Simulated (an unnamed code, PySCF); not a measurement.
Lewis adduct: BFH2 (SMILES BF) (first 4 atoms) with NH3 (SMILES N); geometry from B3LYP-D3(BJ)/def2-TZVP, rigid monomers moved along the line of their centres of mass till B1···N5 is 1.52 Å.
(charge 0, multiplicity 1):
```tsv
atom	x (Å)	y (Å)	z (Å)
B	-0.1265	-0.3731	1.4373
F	0.9369	0.3792	0.9221
H	-1.2210	0.0935	1.2095
H	-0.0257	-1.5662	1.2531
N	0.0908	-0.1772	2.9308
H	0.0406	0.8063	3.1849
H	0.9980	-0.5328	3.2217
H	-0.6335	-0.6812	3.4344
```

Interaction energies are E(AB) − E(A) − E(B) at the monomers' geometry in the complex; basis-set methods are counterpoise corrected. Rows marked so take none.

Cores are frozen in the correlated methods. Rows in 3-21G, 6-311+G** carry no dispersion term and start afresh at each structure.

Programs: unnamed code (Gaussian basis) for Hartree–Fock, density functionals and correlated methods; PySCF for 3-21G rows, 6-311+G** rows. Values without a source in brackets are computed.

### Question
One of these levels gives -1147.1 meV for the interaction energy. Which?
A. HF/3-21G (no counterpoise)
B. SCS-MP2/aug-cc-pVDZ
C. B3LYP/6-311+G** (no counterpoise)

### Answer
B, SCS-MP2/aug-cc-pVDZ. The others give -1775.9 (HF/3-21G (no counterpoise)), -1354.4 (B3LYP/6-311+G** (no counterpoise))

The unnamed code is a program for electronic structure.
